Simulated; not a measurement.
Reaction (formal exchange of groups at a Ga–C bond): `O=[CH][GaH2]` + `BCCO` → `B[CH]([GaH2])CO` + `C=O`

Isolated molecules relaxed with PBE0-D4/def2-TZVP; ΔE leaves out vibrations. CCSD(T)/CBS adds triple-zeta CCSD(T) − MP2 to the extrapolated MP2 energy (def2 sets, frozen cores). This one scheme is used for every species. Functionals use def2-TZVPP. For Ga outer-core shells are correlated without core-valence functions, which leaves a few kJ/mol of doubt a bond. Scalar relativity is left out up to krypton. Each species was taken in one conformer, which may not be the lowest. Close contacts that the SMILES don't draw, and that count in the energies: O···Ga 2.13 Å in `B[CH]([GaH2])CO`.

```csv
level,ΔE (eV)
B2PLYP,-0.94
r2SCAN,-0.99
MP2/def2-TZVPP,-1.19
MP2/CBS(def2),-1.15
```

Q: What does CCSD(T)/CBS give? (Estimate.)

A: the program gave: -1.07 eV. The listed levels differ from it by 0.13, 0.08, -0.12, -0.08 eV.

Largest T1 diagnostic among the species: 0.017.

The D4 term adds −0.12 eV with B3LYP and −0.06 eV with PBE0; it sums over pairs of atoms, weighted by their polarisabilities, and B3LYP, whose exchange is more repulsive, gets the larger term. From PBE to PBE0 (25 % exact exchange), in def2-TZVPP and without D4, ΔE moves by −0.05 eV.

B3LYP here is the variant with VWN-RPA as its local correlation; programs differ in this.

CCSD(T)/CBS has its own doubt, a few kJ/mol and more with outer-core shells, so smaller differences from it don't rank the levels.

Wall-clock times of runs on species here (4 to 13 atoms): PBE0-D4/def2-TZVPP single point (4 runs), 0.35 to 2.4 s each on 2 threads, plus one NVIDIA H100 GPU for one of the runs; PBE0-D4/def2-TZVP vibrational analysis (3 runs), 4 to 74 s each on 2 threads. They ran on various AMD EPYC, Arm Neoverse and Intel Xeon processors (where recorded). Some hosts and some GPUs were shared, so the times are rough. The program was a development build.
